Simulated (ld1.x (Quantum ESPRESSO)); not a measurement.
## Cf: one change to a TM potential, before and after

Cf, norm-conserving Troullier–Martins (Kleinman–Bylander form), made with ld1.x (Quantum ESPRESSO) 7.5 (PBE, scalar-relativistic). Core [Xe] 4f14 5d10 6s2, reference 5f10 6p6 6d0.5 7s1.5 7p0. Waves: 7s (bound): rc 3.55 bohr; 6p (bound): rc 2.00 bohr; 6d (bound): rc 4.20 bohr; 5f (bound): rc 1.55 bohr. Local part: the f channel. Core correction: a·sin(br)/r model core inside 0.90 bohr.

Change: wave 6p (bound): rc 2.00 bohr becomes 6p (bound): rc 3.00 bohr.

Cutoffs: the cutoffs (Ry, on a coarse ladder) from which the occupation-weighted sum of valence levels, in a spherical-Bessel basis at the reference potential, stays within 10 and 1 mRy of its value at 400 Ry; they do not see the model core or the augmentation charge, which bear on the density cutoff. Errors are all-electron minus pseudo energies relative to the spin-unpolarised reference configuration.

Predict the effect on cutoff, ghosts and configuration errors.

The potential gets neither clearly harder nor softer (140 Ry and 180 Ry → 140 Ry and 180 Ry); both files keep a bound ghost (d, p, s); of the 7 tests that both files solve, the error grows in 1 and shrinks in 0 by more than 15 % and 0.3 meV (median size 2.6 → 2.5 meV).

```csv
quantity,base,changed
"cutoff, loose",140 Ry,140 Ry
"cutoff, tight",180 Ry,180 Ry
loose cutoff by channel (10 mRy a level),"s 6 Ry, p 21 Ry, d 8 Ry, f 110 Ry","s 6 Ry, p 12 Ry, d 8 Ry, f 110 Ry"
bound ghosts,"s, p, d","s, p, d"
"error for 5f10 6p6 6d0 7s2 7p0, meV [ΔE -1.60 eV]",+2.6,+2.5
"error for 5f10 6p6 6d0 7s1 7p0, meV [ΔE 4.99 eV]",-0.2,-0.5
"error for 5f10 6p6 6d0 7s0 7p0, meV [ΔE 17.32 eV]",-26,-27
"error for 5f10 6p6 6d0 7s1.5 7p0, meV [ΔE 1.02 eV]",+1.9,+1.8
"error for 5f11 6p6 6d0 7s0 7p0, meV [ΔE 5.35 eV]",-202,-182
"error for 5f10 6p6 6d1 7s1 7p0, meV [ΔE 1.60 eV]",-1.6,-1.6
"error for 5f10 6p5 6d0 7s2 7p0, meV [ΔE 27.46 eV]",-47,-60
s: phases at 4.58 bohr within 0.05 rad from the reference energy up to (Ry; the scan ends near 5),0.7,0.7
p: phases at 4.58 bohr within 0.05 rad from the reference energy up to (Ry; the scan ends near 5),n/a,n/a
d: phases at 4.58 bohr within 0.05 rad from the reference energy up to (Ry; the scan ends near 5),0.7,0.7
f: phases at 4.58 bohr within 0.05 rad from the reference energy up to (Ry; the scan ends near 5),2.5,2.5
```

 A true bound ghost makes a file unfit for plane-wave use even where its test errors are small: the radial tests pick states by their node count and pass the ghost by.

Cost: of two timed runs behind this, the shorter took 2.7 s of wall time and the longer 3.9 s, on one thread (processor not recorded).
